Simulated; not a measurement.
All-electron atom: Fr2+ in [Hg] 6p5.

Method: scalar-relativistic Kohn-Sham, r2SCAN, spin-polarised, spherical densities, finite nucleus; open shells are filled with parallel spins first (spin-orbit coupling, left out, can overturn this in heavy ions); meta-GGA in the generalised Kohn-Sham scheme; Fermi nuclear charge, rms radius 5.6951 fm; computed with a radial shooting solver on a logarithmic mesh with Libxc functionals.

Energy parts (eV):
| part | energy |
|---|---|
| total | -659885.75 |
| kinetic | 759123.37 |
| electron-nucleus | -1655633.19 |
| Hartree | 248267.70 |
| exchange-correlation | -11643.62 |

Orbitals (lengths in bohr, moments of r in powers of bohr):
orbital	occ.	eigenvalue (eV)	<1/r>	<r>
1s up	1	-101444.6	111.3	0.01480
1s down	1	-101444.5	111.3	0.01480
2s up	1	-18605.65	26.23	0.06221
2s down	1	-18605.64	26.23	0.06221
2p up	3	-15733.17	22.50	0.05719
2p down	3	-15733.15	22.50	0.05719
3s up	1	-4615.253	9.713	0.1604
3s down	1	-4615.239	9.713	0.1604
3p up	3	-3802.478	8.648	0.1634
3p down	3	-3802.458	8.648	0.1634
3d up	5	-3033.178	8.063	0.1484
3d down	5	-3033.157	8.063	0.1484
4s up	1	-1136.940	4.206	0.3501
4s down	1	-1136.900	4.206	0.3501
4p up	3	-869.8555	3.751	0.3747
4p down	3	-869.8159	3.751	0.3747
4d up	5	-578.5854	3.381	0.3912
4d down	5	-578.5400	3.381	0.3912
4f up	7	-262.9781	3.017	0.3973
4f down	7	-262.9274	3.018	0.3972
5s up	1	-241.6562	1.832	0.7519
5s down	1	-241.5429	1.832	0.7521
5p up	3	-162.8708	1.585	0.8482
5p down	3	-162.7966	1.585	0.8482
5d up	5	-75.0282	1.273	1.033
5d down	5	-74.8957	1.275	1.031
6s up	1	-44.9925	0.7428	1.749
6s down	1	-44.1144	0.7466	1.744
6p up	3	-27.6262	0.5956	2.139
6p down	2	-26.6666	0.5947	2.146

The highest occupied level is 6p down at -26.667 eV. The spin density at the nucleus is -7.74 e/bohr^3 (1s -1.11, 2s 0.52, 3s 0.75, 4s 0.72, 5s 2.92, 6s -11.55). For comparison, the ionisation energy in NIST's Atomic Spectra Database is 34 eV (semi-empirical). In exact Kohn-Sham theory the highest level is minus the ionisation energy, but local and semilocal functionals leave it too shallow, through self-interaction and a potential that decays too fast; potentials with the right tail come closer. The density falls to 0.001 e/bohr^3 at r = 3.96 bohr. Summed over all electrons, <r^2> = 56.98 bohr^2, which gives a Langevin (diamagnetic) susceptibility term of -45.1 x 10^-6 cm^3/mol.

Cost: the calculation behind this took 0.19 s of wall time on one thread (processor not recorded).
